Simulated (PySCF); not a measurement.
These 2 structures share the formula C4H5Br. Computed with PBE0-D3(BJ)/def2-SVP geometry optimisation, gas phase in PySCF. One conformer each; no zero-point energy, no entropy. No frequencies were run at this level. Point groups hold within 0.08 Å.

Question: Order them by energy at this level, lowest first, and give relative energies in kcal/mol.
A. `C[C@H]1C=C1Br`
B. `C=C1C[C@H]1Br`

Answer: B (0.0), A (13.9).

| SMILES | E (Eh) | E rel (kcal/mol) | dipole (D) | point group | A, B, C (MHz) |
| --- | --- | --- | --- | --- | --- |
| C=C1C[C@H]1Br | -2728.61525 | 0.0 | 1.73 | C1 | 7953, 1771, 1544 |
| C[C@H]1C=C1Br | -2728.59313 | 13.9 | 0.95 | C1 | 9000, 1576, 1406 |

Q: How do the relative energies change in single points at KT2/pcSseg-2 (no added dispersion term) on the same geometries?

A: 
```json
{"SMILES": "C=C1C[C@H]1Br", "PBE0-D3(BJ)/def2-SVP (kcal/mol)": "0.0", "KT2/pcSseg-2 (kcal/mol)": "0.0", "shift": "0.0"}
{"SMILES": "C[C@H]1C=C1Br", "PBE0-D3(BJ)/def2-SVP (kcal/mol)": "13.9", "KT2/pcSseg-2 (kcal/mol)": "14.5", "shift": "+0.6"}
```

Each column counts from its own lowest isomer. The order is unchanged; the largest shift is 0.6 kcal/mol.

Wall times with 10 atoms in the input: PBE0-D3(BJ)/def2-SVP geometry optimisation (2 runs), 30 to 51 s each; KT2/pcSseg-2 NMR shielding (2 runs), 50 to 75 s each. They ran on one thread (processor not recorded). Each time covers all that its run computed.
